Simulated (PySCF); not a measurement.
Input for PySCF:
```python
from pyscf import gto, scf, cc

mol = gto.M(
    atom='''
C    -1.021466    0.467068    0.140557
S     0.490583   -0.307596   -0.060362
H    -1.878390   -0.165556    0.030067
H    -1.101559    1.518340   -0.043332
H     1.259417    0.766349    0.135711
''',
    basis='def2-sv(p)',
    charge=0,
    spin=1,
    verbose=3,
)

mf = scf.UHF(mol)
mf = mf.density_fit(auxbasis='def2-universal-jkfit')
mf.kernel()

mycc = cc.CCSD(mf)
mycc.kernel()
print('E(CCSD) = %.10f' % mycc.e_tot)
```

Task: What does this run give for the MP2 correlation energy, coupled-cluster correlation energy (without the perturbative part), total energy, SCF-reference Mulliken (on the basis functions themselves) charges in atom order, SCF-reference dipole moment, number of basis functions?

Result: 
```
Quantity                                                                                                                  Value
--------------------------------------------------------------------------------  ---------------------------------------------
MP2 correlation energy                                                                                               -0.2422 Eh
coupled-cluster correlation energy (without the perturbative part)                                                   -0.2746 Eh
total energy                                                                                                     -437.200530 Ha
SCF-reference Mulliken (on the basis functions themselves) charges in atom order  C1 -0.36, S2 -0.15, H3 0.18, H4 0.17, H5 0.16
SCF-reference dipole moment                                                                                              1.18 D
number of basis functions                                                                                                    38
```

These values belong to the state on which the SCF converged, which isn't shown to be the lowest.
